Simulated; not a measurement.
All-electron atom: the radon ion Rn33+ in [Kr] 4d10 4f6.5 5p0.5 (fractional occupations, a model configuration).

All-electron calculation, Dirac Kohn-Sham, PBE, spin-unpolarised, spherical densities, finite nucleus; open shells fill j = l - 1/2 first; Fermi nuclear charge, rms radius 5.6915 fm. Program: a radial shooting solver on a logarithmic mesh with Libxc functionals.

Energy parts (eV):
| part | energy |
|---|---|
| total | -627013.55 |
| kinetic | 745409.41 |
| electron-nucleus | -1534699.31 |
| Hartree | 172525.95 |
| exchange-correlation | -10249.60 |

Orbitals (lengths in bohr, moments of r in powers of bohr):
orbital  occ.  eigenvalue (eV)  <1/r>       <r^4>  small-component weight
1s1/2       2        -99539.06  109.2   2.787e-07                1.09e-01
2s1/2       2        -19074.20  27.24  0.00003907                2.53e-02
2p1/2       2        -18406.70  27.21  0.00002274                2.55e-02
2p3/2       4        -15655.75  21.08  0.00003889                2.21e-02
3s1/2       2        -5555.756  9.999    0.001380                8.65e-03
3p1/2       2        -5252.238  9.911    0.001182                8.60e-03
3p3/2       4        -4625.925  8.307    0.001741                7.63e-03
3d3/2       4        -4131.762  8.201    0.001120                7.50e-03
3d5/2       6        -4000.506  7.857    0.001254                7.24e-03
4s1/2       2        -2132.210  4.438     0.02531                3.29e-03
4p1/2       2        -1997.424  4.345     0.02553                3.21e-03
4p3/2       4        -1823.293  3.804     0.03510                2.87e-03
4d3/2       4        -1605.318  3.654     0.03499                2.70e-03
4d5/2       6        -1570.895  3.538     0.03810                2.61e-03
4f5/2       6        -1294.451  3.322     0.03292                2.33e-03
4f7/2     0.5        -1285.019  3.280     0.03413                2.29e-03
5p1/2     0.5        -1030.384  2.239      0.2997                1.40e-03
5p3/2       0        -968.8660  2.040      0.3813                1.30e-03

The highest occupied level is 5p1/2 at -1030.4 eV. The density falls to 0.001 e/bohr^3 at r = 1.25 bohr. The electron density at the nucleus is 3.755e+06 e/bohr^3. Summed over all electrons, <r^2> = 4.435 bohr^2, which gives a Langevin (diamagnetic) susceptibility term of -3.51 x 10^-6 cm^3/mol.

Timing: the calculation behind this took 0.16 s (wall time) on one thread (processor not recorded).
